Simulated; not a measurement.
`BN(B)[SiH2]C` + `OB(O)[TeH]` → `C[SiH2][Te]B(O)O` + `BNB`  (ligand exchange at the Si–N bond)

Calculated with an electronic-structure code (gas phase, PBE0-D4/def2-TZVP geometries, no zero-point term in ΔE). CBS: MP2 limit from def2 TZ/QZ plus the TZ coupled-cluster correction, frozen cores. DFT in def2-TZVPP. B3LYP here is the variant with VWN-RPA as its local correlation; programs differ in this. Elements past krypton have def2 core potentials. For Te outer-core shells are correlated without core-valence functions, which leaves a few kJ/mol of doubt a bond. Each species was taken in one conformer, which may not be the lowest.

`BN(B)[SiH2]C`:

```xyz
14

B     1.200    0.202    1.273
N    -0.167    0.187    0.874
B    -1.196    0.429    1.832
Si   -0.709   -0.117   -0.789
C     0.710   -0.438   -1.945
H     2.066    0.001    0.471
H     1.466    0.417    2.418
H    -0.912    0.642    2.973
H    -2.341    0.415    1.472
H    -1.626   -1.287   -0.755
H    -1.484    1.071   -1.235
H     1.287   -1.314   -1.641
H     0.316   -0.622   -2.948
H     1.389    0.415   -1.998
```

`OB(O)[TeH]`:

Z-matrix (Å, degrees):
```
B
O 1 1.354
Te 1 2.206 2 120.4
O 1 1.352 2 116.8 3 -180.0
H 2 0.957 1 115.7 3 0.0
H 3 1.657 1 93.3 2 -179.8
H 4 0.957 1 114.6 2 180.0
```

`C[SiH2][Te]B(O)O`:

```xyz
13

C     2.530    0.017    1.234
Si    0.729    0.312    0.827
Te    0.224   -0.917   -1.294
B    -1.866   -0.274   -1.310
O    -2.304    0.518   -0.302
O    -2.734   -0.642   -2.293
H     3.176    0.388    0.436
H     2.730   -1.047    1.373
H     2.794    0.539    2.158
H     0.462    1.759    0.631
H    -0.147   -0.200    1.911
H    -3.235    0.748   -0.397
H    -2.359   -1.201   -2.974
```

`BNB`:

Z-matrix (Å, degrees):
```
B
N 1 1.417
H 1 1.197 2 119.5
H 1 1.194 2 118.5 3 180.0
B 2 1.417 1 125.8 3 -180.0
H 2 1.011 1 117.1 3 0.0
H 5 1.197 2 119.4 1 -180.0
H 5 1.194 2 118.5 1 -0.0
```

```csv
level,ΔE (kcal/mol),difference from CCSD(T)/CBS
PBE0-D4,-11.2,-1.6
B3LYP-D4,-9.4,0.2
r2SCAN,-9.8,-0.2
PBE0,-11.3,-1.7
MP2/def2-TZVPP,-10.1,-0.5
SCS-MP2/def2-TZVPP,-8.9,0.7
CCSD(T)/def2-TZVPP,-8.4,1.2
HF/def2-QZVPP,-8.2,1.4
HF/CBS(def2),-8.2,1.4
CCSD/CBS(def2),-9.4,0.2
CCSD(T)/CBS,-9.6,0
```

Largest T1 diagnostic among the species: 0.012.

CCSD(T)/CBS has its own doubt, a few kJ/mol and more with outer-core shells, so smaller differences from it don't rank the levels.

Wall-clock times of runs on species here (7 to 14 atoms): PBE0-D4/def2-TZVPP single point (4 runs), 0.85 to 4 s each on 2 to 4 threads, plus one NVIDIA H100 GPU for one of the runs; MP2/def2-QZVPP single point (4 runs), 4.7 to 42 s each on 2 to 4 threads, plus one NVIDIA H100 GPU for one of the runs; PBE0-D4/def2-TZVP relaxation (4 runs), 5 to 52 s each on 2 to 4 threads, plus one NVIDIA H100 GPU for one of the runs; PBE0-D4/def2-TZVP vibrational analysis (3 runs), 24 s to 3.5 min each on 2 to 4 threads. They ran on AMD EPYC 7R13 or Arm Neoverse V1 (where recorded). Some hosts and some GPUs were shared, and the program was a development build.
